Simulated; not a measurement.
**Reading a saddle point**

A first-order saddle point of C₂H₅Br, singlet, PBE0-D4/def2-TZVP, with one imaginary mode of 1448i cm⁻¹:

```xyz
8
angstrom
Br -1.2832 -1.9992 0.3051
C -0.1323 0.2355 -0.7261
H -1.1252 0.6230 -0.9143
H 0.3021 -0.3833 -1.5007
C 0.5507 0.5217 0.4460
H 1.6019 0.2692 0.5231
H 0.1644 1.2830 1.1135
H -0.0786 -0.5499 0.7533
```

Program: an electronic-structure code. Basis: def2-TZVPP and def2-QZVPP. Cores are frozen in the correlated methods. Filled d shells of the heavier atoms are correlated. The def2 sets are not built for correlating such inner shells, so the correlated values are less sure here. Extrapolation: Hartree–Fock as exp(−7.88 √X), correlation as X^−2.97.

(1) Which contacts change along the imaginary mode, and what lies on either side? (Judge from chemistry; the calculation decides.)

(2) Which side is lower, and how far does the saddle lie above each? (To be estimated.)

T1 diagnostic: at most 0.022.

## Answers

(1) Computed: The step is C₂H₅Br (CCBr) → C₂H₄ (C=C) + HBr, with the molecules in contact on both sides. Shortening one way: Br1–H8; lengthening the same way: Br1–C2, C5–H8.
| pair | one side (Å) | saddle (Å) | other side (Å) |
| --- | --- | --- | --- |
| Br1–H8 | 3.06 | 1.94 | 1.43 |
| Br1–C2 | 1.95 | 2.72 | 3.81 |
| C5–H8 | 1.09 | 1.28 | 2.41 |

(2) The calculation gives: The side with Br1–C2, C5–H8 short is lower by 21.02 kcal/mol; the saddle lies 60.60 kcal/mol above it and 39.58 kcal/mol above the other (CCSD(T) at an estimated basis limit (MP2 extrapolated from triple and quadruple zeta, plus CCSD(T) − MP2 in triple zeta); electronic energies).

For scale, one of the runs: CCSD(T)/def2-TZVPP, 180 basis functions, launched by `dft run in.yaml --threads 4 --pin off --events-out ev --progress --plain --max-ram 9574MiB`. Hardware: 4 CPU threads of an Intel Xeon Platinum 8259CL, shared host. Wall time 34 s; peak host memory 1.8 GiB.
